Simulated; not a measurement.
Po+, 83 electrons, occupied as [Hg] 6p(up 3, down 0).

Method: scalar-relativistic Kohn-Sham, LDA (Slater exchange, Perdew-Wang correlation), spin-polarised, spherical densities, finite nucleus; Fermi nuclear charge, rms radius 5.5628 fm; computed with a radial shooting solver on a logarithmic mesh with Libxc functionals.

Energy parts (Ry):
total: -44346.9204
kinetic: 50427.2132
electron-nucleus: -110915.6669
Hartree: 16923.2690
exchange-correlation: -781.7357

Orbitals (lengths in bohr, moments of r in powers of bohr; r(90%) holds 90 % of the orbital's charge):
| orbital | occ. | eigenvalue (Ry) | r(90%) |
|---|---|---|---|
| 1s up | 1 | -6846.184 | 0.0285 |
| 1s down | 1 | -6846.180 | 0.0285 |
| 2s up | 1 | -1236.358 | 0.102 |
| 2s down | 1 | -1236.356 | 0.102 |
| 2p up | 3 | -1055.635 | 0.0975 |
| 2p down | 3 | -1055.632 | 0.0975 |
| 3s up | 1 | -300.5227 | 0.248 |
| 3s down | 1 | -300.5202 | 0.248 |
| 3p up | 3 | -249.0469 | 0.256 |
| 3p down | 3 | -249.0442 | 0.256 |
| 3d up | 5 | -197.9260 | 0.240 |
| 3d down | 5 | -197.9236 | 0.240 |
| 4s up | 1 | -70.30796 | 0.530 |
| 4s down | 1 | -70.30405 | 0.530 |
| 4p up | 3 | -53.43236 | 0.573 |
| 4p down | 3 | -53.42812 | 0.573 |
| 4d up | 5 | -34.34597 | 0.616 |
| 4d down | 5 | -34.34129 | 0.616 |
| 4f up | 7 | -13.37817 | 0.677 |
| 4f down | 7 | -13.37303 | 0.677 |
| 5s up | 1 | -13.26697 | 1.15 |
| 5s down | 1 | -13.25624 | 1.15 |
| 5p up | 3 | -8.44018 | 1.32 |
| 5p down | 3 | -8.42766 | 1.32 |
| 5d up | 5 | -3.08425 | 1.76 |
| 5d down | 5 | -3.05465 | 1.74 |
| 6s up | 1 | -1.90073 | 2.92 |
| 6s down | 1 | -1.78659 | 2.90 |
| 6p up | 3 | -1.01943 | 3.81 |
| 6p down | 0 | -0.89103 | 3.91 |

The highest occupied level is 6p up at -13.870 eV. The spin density at the nucleus is -16.74 e/bohr^3 (1s -1.02, 2s 0.30, 3s 0.22, 4s -0.07, 5s -0.13, 6s -16.04). Summed over all electrons, <r^2> = 62.07 bohr^2, which gives a Langevin (diamagnetic) susceptibility term of -49.2 x 10^-6 cm^3/mol. The electron density at the nucleus is 3.473e+06 e/bohr^3 (large components only).

Time and hardware: the run behind this took 0.29 s on one thread (processor not recorded).
